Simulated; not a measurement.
A set of 12 reactions (ligand exchange), with CCSD(T)/CBS values in kJ/mol:

```tsv
reaction	ΔE
`C[SiH](S)[SeH]` + CH₃NH₂ → `CN[SiH](C)S` + H₂Se	11.1
`C[SiH2]B(F)S` + `[SH][GaH2]` → `C[SiH2][S][GaH2]` + `FBS`	-87.8
`[NH2][GeH]([F])[SiH3]` + `N=CF` → `F/C=N/[SiH3]` + `[NH2][GeH2][F]`	-33.8
`O=C=[N][SnH3]` + CH₃NH₂ → `C[NH][SnH3]` + `N=C=O`	59.6
`C/N=C/N[SiH3]` + `[OH][Ga]([OH])[Br]` → `[OH][Ga]([Br])[O][SiH3]` + `C/N=C\N`	-35.5
`[CH3][AlH][NH][AlH2]` + `OCS` → `[CH3][AlH][O]CS` + `[NH2][AlH2]`	-66.1
`C[Si](C)(C)CBCl` + `[SiH3][SeH]` → `[SiH3][Se]BCl` + `C[Si](C)(C)C`	-45.2
`N[SiH2]F` + `[SiH3]S` → `N[SiH2]S[SiH3]` + H–F	80.3
`[SiH3]O[CH](S)[InH2]` + `CCNC` → `CC[N](C)[InH2]` + `[SiH3]OCS`	-38.2
`C[SiH2]CC=S` + `NCF` → `C[SiH2]NCF` + `CC=S`	-41.2
`C=[C]([GaH2])[GaH][F]` + H₂S → `[F][GaH][SH]` + `C=[CH][GaH2]`	-85.6
`[GeH3][C]#[C][GeH3]` + `O[SiH](F)F` → `F[SiH](F)[O][GeH3]` + `C#[C][GeH3]`	-21.0
```

Isolated molecules relaxed with PBE0-D4/def2-TZVP; ΔE leaves out vibrations. CBS: MP2 limit from def2 TZ/QZ plus the TZ coupled-cluster correction, frozen cores. This one scheme is used for every species. Double bonds are as drawn, so ΔE can hold a change between cis and trans. DFT in def2-TZVPP. Elements past krypton have def2 core potentials. For Br, Ga, Ge, In, Se, Sn outer-core shells are correlated without core-valence functions, which leaves a few kJ/mol of doubt a bond. Scalar relativity is left out up to krypton. One conformer a species, not always the lowest. Close contacts that the SMILES don't draw, and that count in the energies: S···Al 2.56 Å in `[CH3][AlH][O]CS`.

Problem. Give the mean, mean absolute and largest difference (level minus CCSD(T)/CBS, kJ/mol) for: r2SCAN-D4, PBE0-D4, ωB97X-V, B2PLYP, PBE, r2SCAN, MP2/def2-TZVPP, SCS-MP2/def2-TZVPP, CCSD/def2-TZVPP, CCSD(T)/def2-TZVPP, HF/def2-QZVPP, MP2/def2-QZVPP, SCS-MP2/def2-QZVPP, MP2/CBS(def2). (Best estimate.)

Solution. The program gave:
```json
{"level": "r2SCAN-D4", "mean": "-0.1", "mean absolute": "3.9", "largest": "-11.3"}
{"level": "PBE0-D4", "mean": "1.9", "mean absolute": "5.6", "largest": "10.0"}
{"level": "ωB97X-V", "mean": "0.5", "mean absolute": "3.4", "largest": "7.1"}
{"level": "B2PLYP", "mean": "-0.2", "mean absolute": "3.6", "largest": "13.7"}
{"level": "PBE", "mean": "3.4", "mean absolute": "7.6", "largest": "13.9"}
{"level": "r2SCAN", "mean": "0.0", "mean absolute": "3.9", "largest": "-10.6"}
{"level": "MP2/def2-TZVPP", "mean": "-1.4", "mean absolute": "2.8", "largest": "-9.5"}
{"level": "SCS-MP2/def2-TZVPP", "mean": "-1.3", "mean absolute": "3.6", "largest": "-10.8"}
{"level": "CCSD/def2-TZVPP", "mean": "0.5", "mean absolute": "3.3", "largest": "9.3"}
{"level": "CCSD(T)/def2-TZVPP", "mean": "0.4", "mean absolute": "1.5", "largest": "-4.6"}
{"level": "HF/def2-QZVPP", "mean": "-1.8", "mean absolute": "13.7", "largest": "33.0"}
{"level": "MP2/def2-QZVPP", "mean": "-1.7", "mean absolute": "3.0", "largest": "-9.7"}
{"level": "SCS-MP2/def2-QZVPP", "mean": "-1.7", "mean absolute": "3.6", "largest": "-11.2"}
{"level": "MP2/CBS(def2)", "mean": "-1.8", "mean absolute": "3.5", "largest": "-11.0"}
```

The largest T1 diagnostic in the set is 0.018, for `N=C=O` (customary mark 0.02).

CCSD(T)/CBS is a level of theory with its own doubt, and the functionals carry their triple-zeta basis error, so these figures describe this set and don't rank the functionals.

Wall-clock times of runs on species here (2 to 19 atoms): PBE0-D4/def2-TZVPP single point (47 runs), 0.15 to 25 s each on 2 to 8 threads, plus one NVIDIA H100 GPU for 3 of the runs; r2SCAN-D4/def2-TZVPP single point (47 runs), 0.45 to 47 s each on 2 to 8 threads, plus one NVIDIA H100 GPU for 3 of the runs; MP2/def2-QZVPP single point (38 runs), 3.9 to 45 s each on 2 to 8 threads, plus one NVIDIA H100 GPU for 6 of the runs; PBE0-D4/def2-TZVP relaxation (47 runs), 0.6 s to 3.6 min each on 2 to 8 threads, plus one NVIDIA H100 GPU for 6 of the runs; CCSD(T)/def2-TZVPP single point (47 runs), 0.25 s to 14 min each on 2 to 8 threads, plus one NVIDIA H100 GPU for 7 of the runs; PBE0-D4/def2-TZVP vibrational analysis (38 runs), 1.2 s to 4.4 min each on 2 to 8 threads, plus one NVIDIA H100 GPU for 3 of the runs. They ran on various AMD EPYC, Arm Neoverse and Intel Xeon processors (where recorded). Some hosts and some GPUs were shared with other jobs. The program was a development build.
